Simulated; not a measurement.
Problem. These are the eigenvalues of the occupied orbitals of an atom or ion with whole-number occupations (hartree). Method: scalar-relativistic Kohn-Sham, SCAN, spin-polarised, spherical densities, finite nucleus; meta-GGA in the generalised Kohn-Sham scheme; Fermi nuclear charge, rms radius of each element as measured or else 0.836 A^(1/3) + 0.57 fm; computed with a radial shooting solver on a logarithmic mesh with Libxc functionals.

| orbital | eigenvalue |
|---|---|
| 1s up | -4613.226 |
| 1s down | -4613.222 |
| 2s up | -966.9882 |
| 2s down | -966.9309 |
| 2p up | -818.3433 |
| 2p down | -818.2881 |
| 3s up | -330.0297 |
| 3s down | -329.9955 |
| 3p up | -288.4000 |
| 3p down | -288.3590 |
| 3d up | -254.5354 |
| 3d down | -254.4722 |
| 4s up | -155.9585 |
| 4s down | -155.7273 |
| 4p up | -140.5824 |
| 4p down | -140.3568 |
| 4d up | -126.9940 |

Which element is it, and in what charge state? The configuration may be excited. Open shells, if any, are filled with parallel spins first.

Solution. Z = 94, plutonium, charge +57: Pu57+ in [Kr] 4d1. The list shows which subshells hold electrons but not how many an open one holds; the 1s level, -4613.2 hartree, gives Z - s = 96.1 by -(Z - s)^2/2, which with screening and relativity narrows Z to a few neighbours, and the depths of the outer levels then fix element, charge and occupations together.

Timing: the run behind this took 0.19 s of wall time on one thread (processor not recorded).
